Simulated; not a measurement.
Seven cases of atomisation energy with Al to Br (electronic energies, kcal/mol); geometries: B3LYP-D3(BJ)/def2-TZVP. The cases were drawn at random from those of this class that have a high level and all functionals, leaving out states under which another spin lies or may lie. Left out are anions, K, Ca, elements past Kr, ionisation of Li, Na and Mg, pi-pi* triplets of linear molecules and other triplets made from a closed-shell parent. Runs that doubt their state, and full CI more than 15 mEh from coupled cluster, are set aside; a case stays where another high level and all functionals remain. AFQMC serves as high level only in triple zeta or larger, with a steady walk, a bar under 0.8 kcal/mol and agreement with other high levels or trials where they ran; where none ran, an unstable determinant or (outside 3d species) a high T1 diagnostic also bars it, so strongly correlated cases are thinned. No case was kept or dropped by the size of a functional's miss. High levels with a bar over 0.5 kcal/mol are left out too, and the seventh case lies inside the range of the six. Affinities count positive where energy is released, gaps as the second state minus the first. r2SCAN is by the program in def2-TZVPD. High levels: P = CCSD(T)/CBS(cc-pV(T+d)Z,cc-pV(Q+d)Z) + [CCSDT(Q) - CCSD(T)]/cc-pV(D+d)Z + core + X2C; Q = CCSD(T)/CBS(cc-pVTZ,cc-pVQZ) + [CCSDT(Q) - CCSD(T)]/cc-pVDZ. Open shells are spin-unrestricted; no spin-orbit coupling. Correlated methods leave the cores frozen (noble-gas shells, and filled d and f shells in the p block). Rows without X2C or -DK are non-relativistic. CBS(X,Y): correlation extrapolated as X^-3, Hartree-Fock from the larger set. A bracket is a step between two methods taken in the basis named. The functionals are non-relativistic, so their misses hold any scalar relativity. 'core' is core correlation in cc-pwCVTZ (1s frozen past Ne), 'X2C' scalar relativity in cc-pVTZ-DK, both at CCSD(T). For partners of very few electrons the exact lower level stands in for a higher one. Spin-orbit terms, left out, reach several kcal/mol for Br and I, and more for heavier atoms. The UHF reference of C2H5Ge (C=[C][GeH3], doublet) is spin-contaminated (<S^2> up to 0.19 over the pure value in the sets run).

```csv
case,r2SCAN,level,high level
AlSOH5 (SMILES S.[OH][AlH2]),557.2,P,562.0
"GeNH3Br (SMILES [NH2][GeH][Br], doublet)",398.3,Q,396.1
"C2H5Ge (SMILES [GeH3][C]=C, doublet)",636.3,Q,629.8
AlH4SCl (SMILES S.[Cl][AlH2]),445.5,P,447.1
"SiNH4S (SMILES [S][SiH2]N, doublet)",509.1,P,511.3
"H5SiPO (hydroxysilylphosphane, SMILES O[SiH2]P)",592.5,P,597.7
"Si2H5Cl (chloro(silyl)silane, SMILES [SiH3][SiH2]Cl)",548.5,P,withheld
```

Question: Fit a straight line from r2SCAN to the high level over the first six rows by least squares, predict the seventh, and compare with the calculation.

Answer: Means: r2SCAN 523.15, high level 524.00. Sxx = 40586.2, Sxy = 40494.3, slope 0.9977, intercept +2.05 kcal/mol; residual standard deviation 5.0 kcal/mol. Seventh row: 0.9977·(548.5) +2.05 = 549.3 kcal/mol. The calculation gave 551.0 kcal/mol: the line differs from it by -1.7, r2SCAN itself by -2.5.
